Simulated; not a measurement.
SiHMe2(N(SiMe3)2) (C₈H₂₅NSi₃). The state is a singlet with charge 0. Geometry r2SCAN-D4/def2-SVP, basis def2-TZVP.

```tsv
atom	x (Å)	y (Å)	z (Å)
Si1	-0.4106	1.7286	-0.8501
H2	0.0987	1.7589	-2.2564
C3	-2.2715	2.0012	-0.8959
H4	-2.5165	2.9786	-1.3437
H5	-2.7188	1.9734	0.1109
H6	-2.7606	1.2185	-1.4981
C7	0.4319	3.1687	0.0230
H8	-0.0535	3.4553	0.9668
H9	0.4084	4.0478	-0.6432
H10	1.4890	2.9393	0.2348
N11	-0.0103	0.1378	-0.1992
Si12	0.7514	-1.0490	-1.2799
C13	0.3334	-2.8189	-0.7780
C14	0.1361	-0.8964	-3.0550
C15	2.6184	-0.8115	-1.2601
Si16	-0.2954	-0.2695	1.5010
C17	-0.6981	1.2544	2.5350
C18	1.2532	-1.0116	2.2793
C19	-1.7576	-1.4417	1.6843
H20	-0.7385	-3.0262	-0.9306
H21	0.5863	-3.0859	0.2583
H22	0.8949	-3.5019	-1.4382
H23	-0.9624	-0.8107	-3.0989
H24	0.4180	-1.8108	-3.6047
H25	0.5628	-0.0382	-3.5942
H26	3.0351	-0.9676	-0.2519
H27	3.1253	-1.5085	-1.9483
H28	2.8785	0.2141	-1.5717
H29	0.1617	1.9356	2.6261
H30	-0.9524	0.9101	3.5519
H31	-1.5593	1.8339	2.1664
H32	2.0796	-0.2820	2.2467
H33	1.0640	-1.2522	3.3391
H34	1.6035	-1.9325	1.7896
H35	-1.9773	-1.6239	2.7500
H36	-1.5880	-2.4176	1.2064
H37	-2.6593	-0.9996	1.2283
```

| run | HOMO (eV) | LUMO (eV) |
| --- | --- | --- |
| A | -5.93 | -0.06 |
| B | -9.09 | 2.00 |
| C | -6.82 | 0.67 |
| D | -6.42 | 0.31 |
| E | -5.55 | -0.09 |
| F | -5.82 | 0.52 |

HSE06 is defined as in plane-wave codes, on full-range PBE exchange. Single mean-field runs in def2-TZVP are fitted with def2-universal-jkfit.

**Question.** The runs used B97M-V, HSE06, PBE, PBE0, r2SCAN, ωB97M-V. Estimate which is which.

**Answer.** A B97M-V (0 % exact exchange); B ωB97M-V (range-separated); C PBE0 (25 % exact exchange); D HSE06 (range-separated); E PBE (0 % exact exchange); F r2SCAN (0 % exact exchange). Exact exchange lowers occupied and raises empty levels; among semilocal functionals meta-GGAs tend to open the gap a little, and such runs are hard to tell apart. The gap grows from 5.46 eV (PBE) to 11.10 eV (ωB97M-V).

Timing: 6 timed runs behind this (inputs of 37 atoms) took 2.7 to 4.4 s of wall time each (median 3.4 s), on one NVIDIA H100 GPU, with 2 threads of AMD EPYC 7R13. For example: r2SCAN-D4/def2-TZVP single point, 2.9 s; B97M-V/def2-TZVP single point, 4.3 s; wB97M-V/def2-TZVP single point, 4.4 s. Launch command: `dft run in.yaml --threads 2 --pin off --events-out ev --progress --plain --max-ram 31744MiB --backend cuda --devices 0, --max-vram 18GiB`. This isn't a like-for-like benchmark. The hosts and some GPUs were shared, so the times are rough. The program was a development build.
